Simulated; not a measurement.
Reaction (substitution at a C–Ge bond): `[CH3][GeH]([SH])[Cl]` + `[CH3][SnH]([OH])[SH]` → `C[O][SnH]([CH3])[SH]` + `[SH][GeH2][Cl]`

Isolated molecules relaxed with PBE0-D4/def2-TZVP; ΔE leaves out vibrations. CBS: MP2 limit from def2 TZ/QZ plus the TZ coupled-cluster correction, frozen cores. DFT in def2-TZVPP. def2 core potentials past Kr. For Ge, Sn outer-core shells are correlated without core-valence functions, which leaves a few kJ/mol of doubt a bond. Scalar relativity is left out up to krypton. One conformer a species, not always the lowest.

| level | ΔE (kJ/mol) |
| --- | --- |
| B2PLYP | 100.4 |
| SCS-MP2/def2-TZVPP | 104.1 |
| CCSD(T)/def2-TZVPP | 103.0 |
| MP2/def2-QZVPP | 112.0 |

(1) What does CCSD(T)/CBS give? (An estimate is asked.)

Largest T1 diagnostic among the species: 0.013.

## Answers

(1) Computed: +104.2 kJ/mol. The listed levels differ from it by -3.8, -0.1, -1.2, 7.8 kJ/mol.

In def2-TZVPP, CCSD(T) changes the Hartree–Fock value by +12.2 kJ/mol (the triples alone add +0.7 kJ/mol) and MP2 changes it by +20.8 kJ/mol.

CCSD(T)/CBS has its own doubt, a few kJ/mol and more with outer-core shells, so smaller differences from it don't rank the levels.

Wall times of runs on species here: PBE0-D4/def2-TZVP vibrational analysis (3 runs), 33 s to 3.1 min each. They ran on 2 to 4 threads of AMD EPYC 7R13 or Intel Xeon Platinum 8259CL (where recorded), plus one NVIDIA H100 GPU for one of the runs. Some shared hosts and GPUs; development build.
